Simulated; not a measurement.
Cm XLI, 56 electrons, occupied as [Kr] 4d10 4f10. Calculated with a radial shooting solver on a logarithmic mesh with Libxc functionals: non-relativistic Kohn-Sham, LDA (Slater exchange, Perdew-Wang correlation), spin-unpolarised, spherical densities, point nucleus; relativity is left out, which matters for an element this heavy.

X-ray form factor f0, the Fourier transform of the density (f0(0) = 56):

sin(theta)/lambda (1/angstrom)  f0 (electrons)
0.05                                    55.932
0.1                                     55.731
0.15                                    55.397
0.2                                     54.934
0.25                                    54.347
0.3                                     53.641
0.4                                     51.904
0.5                                     49.790
0.6                                     47.375
0.8                                     41.977
1                                       36.366
1.25                                    29.860
1.5                                     24.500
2                                       17.601

The calculation behind this took 0.08 s (wall time) on one thread (processor not recorded).
